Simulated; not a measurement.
Reactions of `CB[SiH2]OC`.

Program: an electronic-structure code. Geometries: PBE0-D4/def2-TZVP. ΔE: electronic, gas phase. CCSD(T)/CBS is the MP2 limit (def2-TZVPP, def2-QZVPP) plus CCSD(T) − MP2 in def2-TZVPP, frozen cores. This one scheme is used for every species. Double bonds are as drawn, so ΔE can hold a change between cis and trans. DFT in def2-TZVPP. Elements past krypton have def2 core potentials. For Br, Ga, Sb, Sn outer-core shells are correlated without core-valence functions, which leaves a few kJ/mol of doubt a bond. Scalar relativity is left out up to krypton. Each species was taken in one conformer, which may not be the lowest.

```tsv
reaction	ωB97X-V (kJ/mol)	CCSD(T)/CBS(def2) (kJ/mol)
`CB[SiH2]OC` → `B[SiH](C)OC`	6	4
`CB[SiH2]OC` + `[SH][Sn][SH]` → `C[S][Sn][SH]` + `CB[SiH2]O`	-35	-43
`CB[SiH2]OC` + `CCO` → `CCO[SiH2]OC` + `BC`	-136	-138
`CB[SiH2]OC` → `B[SiH2]COC`	186	192
`CB[SiH2]OC` + `[NH2][GaH2]` → `CB[NH][GaH2]` + `CO[SiH3]`	-148	-151
`CB[SiH2]OC` + `CCC=O` → `CB[SiH2]CC` + `COC=O`	31	37
`CB[SiH2]OC` + `[CH3][SbH2]` → `CB[CH2][SbH2]` + `CO[SiH3]`	-57	-67
`CB[SiH2]OC` + `[AlH3]` → `CO[SiH2][BH][AlH2]` + CH₄	15	11
`CB[SiH2]OC` + `F/C=C/Br` → `CB/C=C/Br` + `CO[SiH2]F`	-285	-304
`CB[SiH2]OC` + `BN` → `BN[SiH2]OC` + `BC`	-74	-79
```

Largest T1 diagnostic: 0.016, for `[SH][Sn][SH]`.

Wall times of runs on species here: PBE0-D4/def2-TZVP vibrational analysis (17 runs), 1.7 s to 3.8 min each. They ran on 2 to 4 threads of various AMD EPYC and Arm Neoverse processors (where recorded), plus one NVIDIA H100 GPU for one of the runs. Some shared hosts and GPUs; development build.
